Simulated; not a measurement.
Values are calculated unless marked as measured or tabulated.
Fl-, 115 electrons, occupied as [Rn] 5f14 6d10 7s2 7p3.

Level of theory: scalar-relativistic Kohn-Sham, PBE, spin-polarised, spherical densities, finite nucleus; open shells are filled with parallel spins first (spin-orbit coupling, left out, can overturn this in heavy ions); Fermi nuclear charge, rms radius 6.1 fm (estimated from 0.836 A^(1/3) + 0.57 fm); hard spherical wall at 4 bohr (a radial shooting solver on a logarithmic mesh with Libxc functionals).

Energy parts (hartree):
part                        energy
total                  -49229.7430
kinetic                 66231.9056
electron-nucleus      -132234.2701
Hartree                 17479.9587
exchange-correlation     -707.3372

Orbitals (lengths in bohr, moments of r in powers of bohr; <r^-3> diverges for s and p1/2; r(90%) holds 90 % of the orbital's charge):
1s up: occ. 1; eigenvalue (hartree) -7416.352; <r> 0.009469; r(90%) 0.0181
1s down: occ. 1; eigenvalue (hartree) -7416.350; <r> 0.009469; r(90%) 0.0181
2s up: occ. 1; eigenvalue (hartree) -1523.029; <r> 0.03979; r(90%) 0.0632
2s down: occ. 1; eigenvalue (hartree) -1523.028; <r> 0.03979; r(90%) 0.0632
2p up: occ. 3; eigenvalue (hartree) -1128.721; <r^-3> 126700; <r> 0.04059; r(90%) 0.0669
2p down: occ. 3; eigenvalue (hartree) -1128.720; <r^-3> 126700; <r> 0.04059; r(90%) 0.0669
3s up: occ. 1; eigenvalue (hartree) -409.5677; <r> 0.1042; r(90%) 0.154
3s down: occ. 1; eigenvalue (hartree) -409.5668; <r> 0.1042; r(90%) 0.154
3p up: occ. 3; eigenvalue (hartree) -304.6626; <r^-3> 33620; <r> 0.1145; r(90%) 0.172
3p down: occ. 3; eigenvalue (hartree) -304.6617; <r^-3> 33620; <r> 0.1145; r(90%) 0.172
3d up: occ. 5; eigenvalue (hartree) -243.3528; <r^-3> 2867; <r> 0.1059; r(90%) 0.164
3d down: occ. 5; eigenvalue (hartree) -243.3520; <r^-3> 2867; <r> 0.1059; r(90%) 0.164
4s up: occ. 1; eigenvalue (hartree) -117.6186; <r> 0.2221; r(90%) 0.318
4s down: occ. 1; eigenvalue (hartree) -117.6173; <r> 0.2221; r(90%) 0.318
4p up: occ. 3; eigenvalue (hartree) -83.70865; <r^-3> 9840; <r> 0.2511; r(90%) 0.362
4p down: occ. 3; eigenvalue (hartree) -83.70737; <r^-3> 9840; <r> 0.2511; r(90%) 0.362
4d up: occ. 5; eigenvalue (hartree) -60.40375; <r^-3> 793.2; <r> 0.2595; r(90%) 0.382
4d down: occ. 5; eigenvalue (hartree) -60.40243; <r^-3> 793.2; <r> 0.2595; r(90%) 0.381
4f up: occ. 7; eigenvalue (hartree) -39.10004; <r^-3> 186.2; <r> 0.2458; r(90%) 0.373
4f down: occ. 7; eigenvalue (hartree) -39.09878; <r^-3> 186.2; <r> 0.2458; r(90%) 0.373
5s up: occ. 1; eigenvalue (hartree) -30.60370; <r> 0.4371; r(90%) 0.614
5s down: occ. 1; eigenvalue (hartree) -30.60131; <r> 0.4371; r(90%) 0.614
5p up: occ. 3; eigenvalue (hartree) -19.27230; <r^-3> 2848; <r> 0.5083; r(90%) 0.719
5p down: occ. 3; eigenvalue (hartree) -19.27015; <r^-3> 2848; <r> 0.5083; r(90%) 0.718
5d up: occ. 5; eigenvalue (hartree) -10.72919; <r^-3> 204.1; <r> 0.5720; r(90%) 0.822
5d down: occ. 5; eigenvalue (hartree) -10.72642; <r^-3> 204.1; <r> 0.5720; r(90%) 0.822
5f up: occ. 7; eigenvalue (hartree) -2.95572; <r^-3> 35.78; <r> 0.6730; r(90%) 1.01
5f down: occ. 7; eigenvalue (hartree) -2.95183; <r^-3> 35.79; <r> 0.6729; r(90%) 1.01
6s up: occ. 1; eigenvalue (hartree) -5.31246; <r> 0.8832; r(90%) 1.24
6s down: occ. 1; eigenvalue (hartree) -5.30609; <r> 0.8834; r(90%) 1.24
6p up: occ. 3; eigenvalue (hartree) -2.20095; <r^-3> 592.3; <r> 1.109; r(90%) 1.58
6p down: occ. 3; eigenvalue (hartree) -2.19598; <r^-3> 592.5; <r> 1.108; r(90%) 1.58
6d up: occ. 5; eigenvalue (hartree) -0.01726; <r^-3> 24.76; <r> 1.568; r(90%) 2.35
6d down: occ. 5; eigenvalue (hartree) 0.00566; <r^-3> 25.75; <r> 1.540; r(90%) 2.29
6f up: occ. 0; eigenvalue (hartree) 1.20224; <r^-3> 1.303; <r> 2.418; r(90%) 3.22
6f down: occ. 0; eigenvalue (hartree) 1.28042; <r^-3> 1.430; <r> 2.393; r(90%) 3.21
7s up: occ. 1; eigenvalue (hartree) 0.00145; <r> 2.075; r(90%) 2.89
7s down: occ. 1; eigenvalue (hartree) 0.06249; <r> 2.045; r(90%) 2.86
7p up: occ. 3; eigenvalue (hartree) 0.57686; <r^-3> 98.74; <r> 2.422; r(90%) 3.20
7p down: occ. 0; eigenvalue (hartree) 0.66216; <r^-3> 101.6; <r> 2.412; r(90%) 3.20
7d up: occ. 0; eigenvalue (hartree) 1.28181; <r^-3> 13.66; <r> 2.493; r(90%) 3.36
7d down: occ. 0; eigenvalue (hartree) 1.35776; <r^-3> 12.88; <r> 2.519; r(90%) 3.37

The highest occupied level is 7p up at 15.697 eV. The electron density at the nucleus is 4.888e+07 e/bohr^3 (large components only). The density falls to 0.001 e/bohr^3 at r = 3.75 bohr. Summed over all electrons, <r^2> = 81.41 bohr^2, which gives a Langevin (diamagnetic) susceptibility term of -64.5 x 10^-6 cm^3/mol.

The calculation behind this took 0.37 s of wall time on one thread (processor not recorded).
